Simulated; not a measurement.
Gas-phase electronic energies from the program, PBE0-D4/def2-TZVP geometries. CBS: MP2 limit from def2 TZ/QZ plus the TZ coupled-cluster correction, frozen cores. DFT in def2-TZVPP. For Ge outer-core shells are correlated without core-valence functions, which leaves a few kJ/mol of doubt a bond. Scalar relativity is left out up to krypton. Each species was taken in one conformer, which may not be the lowest.

Consider the formal exchange of groups at a Ge–Ge bond: `[Cl][GeH2][GeH3]` + `C#CCCS` → `C#CC[CH2][GeH3]` + `[SH][GeH2][Cl]`.

(1) Is it downhill or uphill in electronic energy at CCSD(T)/CBS, and by how much? (Best estimate.)

(2) What do these levels give: PBE, r2SCAN, PBE0, SCS-MP2/def2-TZVPP, CCSD(T)/def2-TZVPP, MP2/def2-QZVPP? (Estimate.)

Largest T1 diagnostic among the species: 0.011.

Results:

(1) The program gave: Downhill: ΔE = -0.49 eV.

(2) The program gave: PBE -0.41, r2SCAN -0.47, PBE0 -0.44, SCS-MP2/def2-TZVPP -0.53, CCSD(T)/def2-TZVPP -0.51, MP2/def2-QZVPP -0.53 eV.

Wall times of runs on species here: PBE0-D4/def2-TZVP vibrational analysis (3 runs), 61 s to 2.4 min each. They ran on 2 to 4 threads of Arm Neoverse V1 (where recorded). Some shared hosts; development build.
